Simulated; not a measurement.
The numbers below are computed, except where a source is named.
Problem. U28+, configuration [Kr] 4d10 4f14 5s2 5p2. Code: a radial shooting solver on a logarithmic mesh with Libxc functionals. Model: non-relativistic Kohn-Sham, LB94 model potential, spin-polarised, spherical densities, point nucleus; open shells are filled with parallel spins first (spin-orbit coupling, left out, can overturn this in heavy ions); relativity is left out, which matters for an element this heavy. Some entries of the table are withheld. Estimate them.

| orbital | occ. | eigenvalue (eV) | <r^2> (bohr^2) |
|---|---|---|---|
| 1s up | 1 | -101463.2 | 0.0003603 |
| 1s down | 1 | -101463.1 | 0.0003603 |
| 2s up | 1 | -18243.47 | 0.005527 |
| 2s down | 1 | -18243.15 | 0.005527 |
| 2p up | 3 | -17685.70 | 0.004055 |
| 2p down | 3 | -17685.13 | 0.004055 |
| 3s up | 1 | -5158.551 | 0.03320 |
| 3s down | 1 | -5158.171 | 0.03321 |
| 3p up | 3 | -4883.695 | 0.03027 |
| 3p down | 3 | -4883.261 | 0.03027 |
| 3d up | 5 | -4369.333 | 0.02287 |
| 3d down | 5 | -4368.982 | 0.02287 |
| 4s up | 1 | -1837.559 | 0.1477 |
| 4s down | 1 | -1837.450 | 0.1479 |
| 4p up | 3 | -1709.932 | 0.1477 |
| 4p down | 3 | -1709.855 | 0.1479 |
| 4d down | 5 | -1472.069 | 0.1454 |
| 4d up | 5 | -1472.064 | 0.1451 |
| 4f down | 7 | -1143.317 | 0.1329 |
| 4f up | 7 | -1143.315 | 0.1326 |
| 5s up | 1 | -899.2038 | 0.5217 |
| 5s down | 1 | -898.8986 | 0.5182 |
| 5p up | 2 | (1) | 0.5451 |
| 5p down | 0 | (2) | 0.5413 |

Solution. 
(1) 5p up eigenvalue (eV): -844.2239
(2) 5p down eigenvalue (eV): -843.7085

The run behind this took 0.21 s on one thread (processor not recorded).
